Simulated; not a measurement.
Mc, 115 electrons, occupied as [Rn] 5f14 6d8 7s2 7p3 7d2 (a chosen configuration; the ground configuration is not known).

Method: scalar-relativistic Kohn-Sham, PBE, spin-polarised, spherical densities, point nucleus; open shells are filled with parallel spins first (spin-orbit coupling, left out, can overturn this in heavy ions); computed with a radial shooting solver on a logarithmic mesh with Libxc functionals.

Energy parts (eV):
part                       energy
total                 -1378413.81
kinetic                1924933.10
electron-nucleus      -3765487.03
Hartree                 481770.09
exchange-correlation    -19629.97

Orbitals (lengths in bohr, moments of r in powers of bohr; r(max) is where P^2 peaks; r(90%) holds 90 % of the orbital's charge):
| orbital | occ. | eigenvalue (eV) | r(max) | r(90%) | <r> | <r^4> |
|---|---|---|---|---|---|---|
| 1s up | 1 | -209215.9 | 0.004770 | 0.0177 | 0.009176 | 5.028e-08 |
| 1s down | 1 | -209215.8 | 0.004770 | 0.0177 | 0.009176 | 5.028e-08 |
| 2s up | 1 | -43239.85 | 0.03209 | 0.0615 | 0.03870 | 5.998e-06 |
| 2s down | 1 | -43239.73 | 0.03209 | 0.0615 | 0.03870 | 5.998e-06 |
| 2p up | 3 | -31422.43 | 0.03070 | 0.0662 | 0.04013 | 8.055e-06 |
| 2p down | 3 | -31422.29 | 0.03070 | 0.0662 | 0.04013 | 8.055e-06 |
| 3s up | 1 | -11670.24 | 0.09381 | 0.150 | 0.1017 | 0.0002169 |
| 3s down | 1 | -11670.16 | 0.09381 | 0.150 | 0.1017 | 0.0002169 |
| 3p up | 3 | -8539.506 | 0.1042 | 0.170 | 0.1132 | 0.0003487 |
| 3p down | 3 | -8539.432 | 0.1042 | 0.170 | 0.1132 | 0.0003487 |
| 3d up | 5 | -6824.158 | 0.08666 | 0.162 | 0.1048 | 0.0002848 |
| 3d down | 5 | -6824.051 | 0.08666 | 0.162 | 0.1048 | 0.0002848 |
| 4s up | 1 | -3395.288 | 0.2086 | 0.311 | 0.2171 | 0.004046 |
| 4s down | 1 | -3395.154 | 0.2086 | 0.311 | 0.2171 | 0.004046 |
| 4p up | 3 | -2387.658 | 0.2377 | 0.357 | 0.2479 | 0.007021 |
| 4p down | 3 | -2387.540 | 0.2377 | 0.357 | 0.2479 | 0.007021 |
| 4d up | 5 | -1735.924 | 0.2407 | 0.377 | 0.2563 | 0.008570 |
| 4d down | 5 | -1735.788 | 0.2407 | 0.377 | 0.2563 | 0.008569 |
| 4f up | 7 | -1144.784 | 0.2023 | 0.368 | 0.2425 | 0.007651 |
| 4f down | 7 | -1144.653 | 0.2023 | 0.368 | 0.2425 | 0.007649 |
| 5s up | 1 | -921.2497 | 0.4145 | 0.599 | 0.4266 | 0.05730 |
| 5s down | 1 | -920.9626 | 0.4145 | 0.599 | 0.4267 | 0.05731 |
| 5p up | 3 | -584.8127 | 0.4819 | 0.707 | 0.5005 | 0.1106 |
| 5p down | 3 | -584.5607 | 0.4820 | 0.707 | 0.5005 | 0.1105 |
| 5d up | 5 | -344.8920 | 0.5290 | 0.808 | 0.5624 | 0.1860 |
| 5d down | 5 | -344.6319 | 0.5291 | 0.808 | 0.5622 | 0.1856 |
| 6s up | 1 | -194.7725 | 0.8116 | 1.20 | 0.8547 | 0.9150 |
| 6s down | 1 | -193.9433 | 0.8107 | 1.19 | 0.8531 | 0.9077 |
| 5f up | 7 | -127.1294 | 0.5768 | 0.980 | 0.6555 | 0.3991 |
| 5f down | 7 | -126.7267 | 0.5767 | 0.977 | 0.6544 | 0.3950 |
| 6p up | 3 | -100.6410 | 0.9925 | 1.51 | 1.070 | 2.314 |
| 6p down | 3 | -99.2560 | 0.9906 | 1.51 | 1.067 | 2.284 |
| 6d up | 5 | -34.9536 | 1.236 | 2.06 | 1.414 | 7.893 |
| 6d down | 3 | -33.0634 | 1.232 | 2.04 | 1.404 | 7.632 |
| 7s up | 1 | -29.5436 | 1.740 | 2.73 | 1.919 | 24.22 |
| 7s down | 1 | -27.1778 | 1.728 | 2.71 | 1.907 | 23.71 |
| 7p up | 3 | -11.2721 | 2.377 | 3.92 | 2.714 | 103.4 |
| 7p down | 0 | -8.6673 | 2.373 | 3.94 | 2.719 | 103.3 |
| 7d up | 2 | -1.3324 | 4.194 | 8.48 | 5.444 | 2256 |

The highest occupied level is 7d up at -1.332 eV. The configuration is held as typed, so some empty levels lie below it. Spin moment in Bohr magnetons: 7. The density falls to 0.001 e/bohr^3 at r = 5.53 bohr.

Time and hardware: the calculation behind this needed 0.41 s of wall time on one thread (processor not recorded).
